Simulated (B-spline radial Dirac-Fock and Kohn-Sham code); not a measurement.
Photoelectron lines of Cm³⁺ at 169 eV

System: Cm³⁺ in the configuration 1s2 2s2 2p6 3s2 3p6 3d10 4s2 4p6 4d10 4f14 5s2 5p6 5d10 5f6 6s2 6p6 7p1 (an excited configuration).

The run's input, task.json:

```json
{"items": [{
  "Z": 96,
  "q": 3,
  "cfg": [[1, 0, 2], [2, 0, 2], [2, 1, 6], [3, 0, 2], [3, 1, 6], [3, 2, 10], [4, 0, 2], [4, 1, 6], [4, 2, 10], [4, 3, 14], [5, 0, 2], [5, 1, 6], [5, 2, 10], [5, 3, 6], [6, 0, 2], [6, 1, 6], [7, 1, 1]],
  "A": 247,
  "rrms": 5.8153,
  "do": ["binding", "quiet", "photo", "scan"],
  "hv": [21.22, 53.5, 60, 100, 111.0, 132.0, 169.0, 1650.0, 2190.0, 2984.4, 4000, 5414.7, 64700.0, 80000, 100000, 103000.0]
}]}
```

Run with: `python xray_run.py task.json out`

The computed values come from an atomic code on a B-spline grid: a relativistic central-field model (Hartree-Slater potential of the initial state, Latter tail, multipole expansion of the photon field, Dirac-Fock thresholds). The asymmetry parameter β is from the dipole term alone. Kinetic energies are from the vacuum level. Open shells are spread statistically over j, without multiplet splitting.

```
  subshell  electrons  binding (eV)  kinetic (eV)  σ (kb)      β
O5 (5d5/2)          6         161.7          7.31       ?      ?
O6 (5f5/2)       2.57         44.02         125.0     256   1.18
O7 (5f7/2)       3.43         42.57         126.4     278   1.31
   P1 (6s)          2         96.32         72.68    45.1  -0.14
P2 (6p1/2)          2         71.00         98.00    94.0   1.03
P3 (6p3/2)          4         57.39         111.6     127  -0.33
Q2 (7p1/2)       0.33         22.35         146.6    2.22   0.65
Q3 (7p3/2)       0.67         20.42         148.6    3.86  -0.30
```

Q: What are σ and β for O5 (5d5/2)?

A: σ = 1190 kb, the largest of all subshells and 60 % of the total, and β = 0.89.

At such low photon energies correlation between channels can change these cross sections by tens of per cent.
